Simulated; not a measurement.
Reactions of C₃H₇BO₃ (`C=CCOB(O)O`).

Isolated molecules relaxed with PBE0-D4/def2-TZVP; ΔE leaves out vibrations. CBS: MP2 limit from def2 TZ/QZ plus the TZ coupled-cluster correction, frozen cores. This one scheme is used for every species. For Br, Se outer-core shells are correlated without core-valence functions, which leaves a few kJ/mol of doubt a bond. Scalar relativity is left out up to krypton. One conformer a species, not always the lowest.

(1) Order these by ΔE at CCSD(T)/CBS, lowest first. (Estimate.)
A. `C=CCOB(O)O` + HBr → `OB(O)Br` + `C=CCO`
B. `C=CCOB(O)O` + `C#N` → `C=CCC#N` + `OB(O)O`
C. `C=CCOB(O)O` + H₂S → `OB(O)S` + `C=CCO`
D. `C=CCOB(O)O` + `B[SeH]` → `B[Se]C=C` + `COB(O)O`
E. `C=CCOB(O)O` + `OCCO` → `C=COCCO` + `COB(O)O`
F. `C=CCOB(O)O` + H₂ → `OBO` + `C=CCO`
G. `C=CCOB(O)O` + `[CH3][Al]([CH3])[OH]` → `[CH3][Al]([CH3])[O]B(O)O` + `C=CCO`

Largest T1 diagnostic: 0.014, for `C#N`.

Results:

(1) B (-79.4 kJ/mol), G (-9.5 kJ/mol), D (+6.3 kJ/mol), E (+17.9 kJ/mol), A (+46.6 kJ/mol), C (+69.2 kJ/mol), F (+99.4 kJ/mol).

Wall-clock times of runs on species here: PBE0-D4/def2-TZVP vibrational analysis (11 runs), 0.15 s to 4.7 min each. They ran on 2 to 4 threads of various AMD EPYC and Arm Neoverse processors (where recorded). Some shared hosts; development build.
